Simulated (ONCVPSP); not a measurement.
## Cutoff test, tungsten, ONCV

ONCVPSP 4.0.1 input, shortened (lines: element, Z, core and valence counts, functional; n l f; lmax; l rc ep ncon nbas qcut; lloc lpopt rc5 dvloc0; l nproj debl; icmod fcfact rcfact), PW91, scalar-relativistic:

```
  W 74.00   10    4  -109134      upf
    1    0    2.00
    2    0    2.00
    2    1    6.00
    3    0    2.00
    3    1    6.00
    3    2   10.00
    4    0    2.00
    4    1    6.00
    4    2   10.00
    4    3   14.00
    5    0    2.00
    5    1    6.00
    5    2    4.00
    6    0    2.00
    2
    0    1.55    0.00    4    8    9.20
    1    1.70    0.00    3    6   10.00
    2    2.20    0.00    4    9    6.60
    4    5    1.15    0.00
    0    2    3.30
    1    1    3.90
    2    2    2.70
    3    3.00    1.35
```

Question: For each optimised wave give the share of its norm inside rc, the residual kinetic energy above qcut (Ha) and the cutoffs (Ha) for errors of 10, 1, 0.1 and 0.01 mHa per electron.

Answer:

```tsv
wave	norm inside rc	residual KE	10 mHa	1 mHa	0.1 mHa	0.01 mHa
5s	0.908	1.1e-07	21.9	27.7	32.4	36.1
6s	0.047	7.3e-08	17.5	24.8	30.3	35.0
5p	0.856	8.0e-08	18.2	25.9	31.4	35.6
5d	0.641	4.2e-07	10.6	14.0	16.8	19.1
d projector 2	0.204	7.3e-07	12.8	16.0	18.4	20.1
```

The occupied waves need 28 Ha and 32 Ha for 1 and 0.1 mHa.

The ONCVPSP run behind this took 6.1 s on one thread (processor not recorded).
